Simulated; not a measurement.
Reactions of `C[SiH2][Al]([CH3])[OH]`.

Calculated with an electronic-structure code (gas phase, PBE0-D4/def2-TZVP geometries, no zero-point term in ΔE). CCSD(T)/CBS is the MP2 limit (def2-TZVPP, def2-QZVPP) plus CCSD(T) − MP2 in def2-TZVPP, frozen cores. This one scheme is used for every species, atoms too. Open shells (•) are unrestricted, without spin–orbit coupling. Spin–orbit coupling would lower the free atoms: a little for Al, C, O, Si. Bonds to Se, Ti are less sure, by a few kJ/mol each and by 10 to 20 or more in all where they break to atoms, as the def2 sets lack core-valence functions. Scalar relativity is left out up to krypton. One conformer a species, not always the lowest.

```tsv
reaction	HF/CBS(def2) (kJ/mol)
`C[SiH2][Al]([CH3])[OH]` + H–F → `[CH3][Al]([OH])[F]` + `C[SiH3]`	-226
`C[SiH2][Al]([CH3])[OH]` + H₂Se → `[CH3][Al]([OH])[SeH]` + `C[SiH3]`	-142
`C[SiH2][Al]([CH3])[OH]` → `[CH3][AlH][OH]` + `C[SiH]`	208
`C[SiH2][Al]([CH3])[OH]` + CH₃OH → `C[O][Al]([CH3])[OH]` + `C[SiH3]`	-160
`C[SiH2][Al]([CH3])[OH]` + `[SH][Ti]([Cl])([Cl])[Cl]` → `C[SiH2][S][Ti]([Cl])([Cl])[Cl]` + `[CH3][AlH][OH]`	-78
`C[SiH2][Al]([CH3])[OH]` → `[CH3][Al]([CH3])[OH]` + `[SiH2]`	209
`C[SiH2][Al]([CH3])[OH]` → Al• + 2 C• + 9 H• + O• + Si•	3741
`C[SiH2][Al]([CH3])[OH]` + HCl → `C[SiH2][Al]([CH3])[Cl]` + H₂O	-36
`C[SiH2][Al]([CH3])[OH]` + `BS` → `BS[SiH2]C` + `[CH3][AlH][OH]`	-64
```

Give the CCSD(T)/CBS values in the same order. (Estimate.)

The program gave: -195, -129, 234, -139, -87, 232, 4973, -34, -56 kJ/mol.

Largest T1 diagnostic: 0.026, for `[SH][Ti]([Cl])([Cl])[Cl]`, so its coupled-cluster energy is less sure.

Wall-clock times of runs on species here (2 to 14 atoms): PBE0-D4/def2-TZVPP single point (19 runs), 0.15 to 8.6 s each on 2 to 4 threads, plus one NVIDIA H100 GPU for one of the runs; PBE0-D4/def2-TZVP vibrational analysis (18 runs), 0.8 s to 4.7 min each on 2 to 4 threads, plus one NVIDIA H100 GPU for one of the runs. They ran on various AMD EPYC, Arm Neoverse and Intel Xeon processors (where recorded). Some hosts and some GPUs were shared, and the program was a development build.
